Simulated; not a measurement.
Tm3+, configuration [Xe] 4f12. All-electron calculation, Dirac Kohn-Sham, BLYP, spin-unpolarised, spherical densities, point nucleus; open shells fill j = l - 1/2 first. Program: a radial shooting solver on a logarithmic mesh with Libxc functionals.

X-ray form factor f0, the Fourier transform of the density (f0(0) = 66):

sin(theta)/lambda (1/angstrom),f0 (electrons)
0.05,65.402
0.1,63.695
0.15,61.116
0.2,57.976
0.25,54.578
0.3,51.168
0.4,44.871
0.5,39.555
0.6,35.117
0.8,28.131
1,23.076
1.25,18.920
1.5,16.333
2,12.843

Time and hardware: the run behind this took 0.22 s (wall time) on one thread (processor not recorded).
